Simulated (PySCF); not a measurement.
A ladder of Hamiltonians for Fl¹⁰²⁺ (flerovium, charge +102)

Occupied: 1s1/2, 2s1/2, 2p1/2, 2p3/2, 3s1/2. Hartree-Fock calculated with PySCF 2.14 in an uncontracted even-tempered set (18 s from 24 bohr⁻², ratio 2.3; 17 p from 28 bohr⁻², ratio 2.3), Gaussian nucleus throughout. NR is non-relativistic, sf-X2C the spin-free one-electron X2C Hamiltonian, X2C adds the bare one-electron spin-orbit term, X2C-SNSO screens it by Boettger's factors, DC is four-component Dirac-Coulomb, and the Gaunt and Breit terms are added at first order (total energies over the DC spinors, levels after relaxing the spinors in that mean field). QED terms are absent. Levels marked empty are virtual spinors of this ion; the basis has s and p functions only, so 3d, which can lie below the n = 4 levels, is absent.

| Hamiltonian | E (hartree) |
| --- | --- |
| NR | -26249.0947 |
| sf-X2C | -32095.5210 |
| X2C | -32435.2540 |
| X2C-SNSO | -32419.9123 |
| DC | -32461.0368 |
| DC+Gaunt | -32393.0897 |
| DC+Breit | -32398.4195 |

```csv
level (eV),NR,sf-X2C,X2C,X2C-SNSO,DC,DC+Gaunt,DC+Breit
1s1/2,-168861.4,-214015.4,-213734.8,-213747.6,-214252.5,-213159.8,-213223.7
2s1/2,-39378.3,-53144.1,-53071.0,-53074.1,-53177.4,-53028.5,-53042.8
2p1/2,-38751.1,-42541.3,-52414.1,-52127.2,-52263.7,-52014.2,-52030.7
2p3/2,-38751.1,-42541.3,-39855.7,-39897.3,-39944.9,-39822.1,-39840.4
3s1/2,-16838.1,-21194.0,-21180.2,-21180.8,-21206.0,-21165.4,-21170.6
3p1/2 (empty),-16463.0,-18032.8,-20719.8,-20645.2,-20681.7,-20618.6,-20625.0
3p3/2 (empty),-16463.0,-18032.8,-17259.8,-17271.9,-17283.1,-17250.6,-17257.2
4s1/2 (empty),-9218.2,-11045.1,-11039.7,-11040.0,-11049.5,-11034.4,-11036.7
```

Question: How large are the two-electron picture-change error of X2C and the Breit correction in the total energy?

Answer: X2C-1e lies 25.7828 hartree above Dirac-Coulomb; Gaunt adds 67.9471 and the full Breit term 62.6173 hartree.

```csv
interval (eV),X2C,X2C-SNSO,DC,DC+Gaunt,DC+Breit
2p3/2 − 2p1/2,12560,12230,12320,12190,12190
3p3/2 − 3p1/2,3460,3373,3399,3368,3368
```

Weight of the small component: 1s1/2 0.216, 2s1/2 0.0544, 2p1/2 0.0549, 2p3/2 0.0414, 3s1/2 0.0212, 3p1/2 0.0212, 3p3/2 0.0175, 4s1/2 0.0110.

The whole ladder took 130 s of wall time on 1 thread of Neoverse-V2 (shared host), launched as `OMP_NUM_THREADS=1 python relrun3.py TASK.json OUT` (a driver that calls PySCF for each Hamiltonian).

Dirac-Coulomb iterations, started from the X2C spinors:

```
with_ssss True, with_gaunt False, with_breit False
light speed = 137.03599967994
init E= -31900.60859824
cycle= 1 E= -32461.0092084925  delta_E= -560  |g|= 16.1  |ddm|= 0.392
cycle= 2 E= -32461.036786493  delta_E= -0.0276  |g|= 0.214  |ddm|= 0.0188
cycle= 3 E= -32461.0368013648  delta_E= -1.49e-05  |g|= 0.00379  |ddm|= 0.00066
cycle= 4 E= -32461.0368013707  delta_E= -5.87e-09  |g|= 3.18e-05  |ddm|= 1.08e-05
```
